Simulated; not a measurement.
The numbers below are computed, except where a source is named.
All-electron atom: Rf18+ in [Hg] 5f(5/2: 5, 7/2: 0) 6p(1/2: 1, 3/2: 0) (not the ground configuration).

Level of theory: Dirac Kohn-Sham, relativistic LDA (MacDonald-Vosko exchange, VWN5 correlation), spin-unpolarised, spherical densities, finite nucleus; Fermi nuclear charge, rms radius 5.95 fm (estimated from 0.836 A^(1/3) + 0.57 fm) (a radial shooting solver on a logarithmic mesh with Libxc functionals).

Energy parts (hartree):
total: -38479.5355
kinetic: 50785.5217
electron-nucleus: -101607.9836
Hartree: 12803.2335
exchange-correlation: -460.3071

Orbitals (lengths in bohr, moments of r in powers of bohr; r(max) is where P^2 peaks; r(90%) holds 90 % of the orbital's charge):
orbital  occ.  eigenvalue (hartree)    r(max)  <1/r>  r(90%)
1s1/2       2             -5739.279  0.006404  154.7  0.0213
2s1/2       2             -1138.407   0.04002  40.39  0.0745
2p1/2       2             -1105.121   0.02733  40.51  0.0636
2p3/2       4             -845.6555   0.03791  26.21  0.0795
3s1/2       2             -309.3127    0.1139  14.45   0.181
3p1/2       2             -293.6130    0.1044  14.39   0.173
3p3/2       4             -231.8356    0.1251  10.58   0.202
3d3/2       4             -207.3464   0.09506  10.49   0.179
3d5/2       6             -195.7814    0.1003  9.830   0.187
4s1/2       2             -94.73691    0.2519  6.205   0.376
4p1/2       2             -87.29716    0.2465  6.107   0.375
4p3/2       4             -70.15035    0.2851  4.797   0.430
4d3/2       4             -58.48348    0.2710  4.634   0.429
4d5/2       6             -55.48968    0.2814  4.400   0.444
4f5/2       6             -40.06560    0.2322  4.180   0.431
4f7/2       8             -39.20704    0.2367  4.092   0.438
5s1/2       2             -33.05304    0.5054  2.879   0.733
5p1/2       2             -29.84813    0.5127  2.777   0.754
5p3/2       4             -25.02924    0.5852  2.285   0.858
5d3/2       4             -20.25652    0.6087  2.104   0.921
5d5/2       6             -19.49918    0.6295  2.016   0.951
5f5/2       5             -13.80160    0.6811  1.722    1.10
5f7/2       0             -13.63214    0.6914  1.693    1.11
6s1/2       2             -14.87684    0.9675  1.434    1.36
6p1/2       1             -13.59137     1.006  1.365    1.42
6p3/2       0             -12.12029     1.130  1.185    1.58

The highest occupied level is 6p1/2 at -369.84 eV. The configuration is held as typed, so some empty levels lie below it. The electron density at the nucleus is 1.684e+07 e/bohr^3.

Timing: the calculation behind this took 0.38 s (wall time) on one thread (processor not recorded).
